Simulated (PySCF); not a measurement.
ethenoxy(silyl)silane (C2H8OSi2), SMILES C=CO[SiH2][SiH3].

The structure is a stationary point at PBE0-D3(BJ)/def2-SVP. Other conformers were not sampled.

Vertical ionisation energy (IE) and electron affinity (EA) in eV. Rows of orbital energies are one-electron estimates. Where ΔSCF, EOM or ADC give a negative EA the extra electron is unbound and the value depends on the basis.

```csv
level,IE,EA
"−ε(HOMO), −ε(LUMO), M06-2X/def2-TZVP (PySCF)",8.21,-0.44
"−ε(HOMO), −ε(LUMO), PBE/def2-TZVP (PySCF)",5.82,1.29
```
